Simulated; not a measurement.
Reactions of AlClH₄O₂Si (`[OH][Al]([Cl])[O][SiH3]`).

Gas-phase electronic energies from the program, PBE0-D4/def2-TZVP geometries. CCSD(T)/CBS is the MP2 limit (def2-TZVPP, def2-QZVPP) plus CCSD(T) − MP2 in def2-TZVPP, frozen cores. This one scheme is used for every species, atoms too. DFT in def2-TZVPP. No spin–orbit coupling; open shells (•) take unrestricted orbitals. Spin–orbit coupling would lower the free atoms: a little for Al, Cl, O, Si. Elements past krypton have def2 core potentials. For Br, Ga, In, Se outer-core shells are correlated without core-valence functions, so the limit isn't a true one: a few kJ/mol of doubt a bond, and 10 to 20 or more in all where bonds break to atoms. Scalar relativity is left out up to krypton. One conformer a species, not always the lowest.

```json
{"reaction": "`[OH][Al]([Cl])[O][SiH3]` + `C[CH2][Al]([Cl])[Br]` → `C[CH2][Al]([OH])[Cl]` + `[SiH3][O][Al]([Cl])[Br]`", "CCSD(T)/CBS(def2) (kJ/mol)": "1"}
{"reaction": "`[OH][Al]([Cl])[O][SiH3]` + `[GaH3]` → `[SiH3][O][Al]([Cl])[GaH2]` + H₂O", "CCSD(T)/CBS(def2) (kJ/mol)": "94"}
{"reaction": "`[OH][Al]([Cl])[O][SiH3]` + `C[SiH](O)S` → `O[SiH]([SiH3])S` + `C[O][Al]([OH])[Cl]`", "CCSD(T)/CBS(def2) (kJ/mol)": "?"}
{"reaction": "`[OH][Al]([Cl])[O][SiH3]` + `CC(=O)O[SiH3]` → `O=C([SiH3])O[SiH3]` + `C[O][Al]([OH])[Cl]`", "CCSD(T)/CBS(def2) (kJ/mol)": "215"}
{"reaction": "`[OH][Al]([Cl])[O][SiH3]` + H₂S → `[OH][Al]([SH])[Cl]` + silanol", "CCSD(T)/CBS(def2) (kJ/mol)": "44"}
{"reaction": "`[OH][Al]([Cl])[O][SiH3]` → Al• + Cl• + 4 H• + 2 O• + Si•", "CCSD(T)/CBS(def2) (kJ/mol)": "?"}
{"reaction": "`[OH][Al]([Cl])[O][SiH3]` + CH₃OH → `C[O][Al]([OH])[Cl]` + silanol", "CCSD(T)/CBS(def2) (kJ/mol)": "?"}
{"reaction": "`[OH][Al]([Cl])[O][SiH3]` + `[OH][In]([Cl])[Cl]` → `[OH][Al]([OH])[O][SiH3]` + `[Cl][In]([Cl])[Cl]`", "CCSD(T)/CBS(def2) (kJ/mol)": "-56"}
{"reaction": "`[OH][Al]([Cl])[O][SiH3]` + `CC(O)(F)[SeH]` → `OC(F)([SiH3])[SeH]` + `C[O][Al]([OH])[Cl]`", "CCSD(T)/CBS(def2) (kJ/mol)": "225"}
{"reaction": "`[OH][Al]([Cl])[O][SiH3]` + `[OH][Zn-]1[O]C(C(F)(F)F)=CC(C(F)(F)F)=[O+]1` → `[OH][Al-]1([Cl])[O]C(C(F)(F)F)=CC(C(F)(F)F)=[O+]1` + `[OH][Zn][O][SiH3]`", "CCSD(T)/CBS(def2) (kJ/mol)": "-23"}
```

**Question.** Fill in the missing values. (Estimate.)

**Answer.** The calculation gave: `[OH][Al]([Cl])[O][SiH3]` + `C[SiH](O)S` → `O[SiH]([SiH3])S` + `C[O][Al]([OH])[Cl]`: +227.9 kJ/mol; `[OH][Al]([Cl])[O][SiH3]` → Al• + Cl• + 4 H• + 2 O• + Si•: +3301.9 kJ/mol; `[OH][Al]([Cl])[O][SiH3]` + CH₃OH → `C[O][Al]([OH])[Cl]` + silanol: +26.6 kJ/mol.

Largest T1 diagnostic: 0.018, for Al•.

Wall times of runs on species here (3 to 18 atoms): PBE0-D4/def2-TZVPP single point (24 runs), 0.2 to 8 s each on 2 to 11 threads, plus one NVIDIA H100 GPU for 2 of the runs; PBE0-D4/def2-TZVP relaxation (24 runs), 0.6 to 84 s each on 2 to 11 threads, plus one NVIDIA H100 GPU for 3 of the runs; CCSD(T)/def2-QZVPP single point (5 runs), 1.4 to 87 s each on 2 threads, plus one NVIDIA H100 GPU for one of the runs; PBE0-D4/def2-TZVP vibrational analysis (19 runs), 0.8 s to 5.9 min each on 2 to 4 threads. They ran on various AMD EPYC, Arm Neoverse and Intel Xeon processors (where recorded). Some hosts and some GPUs were shared with other jobs. The program was a development build.
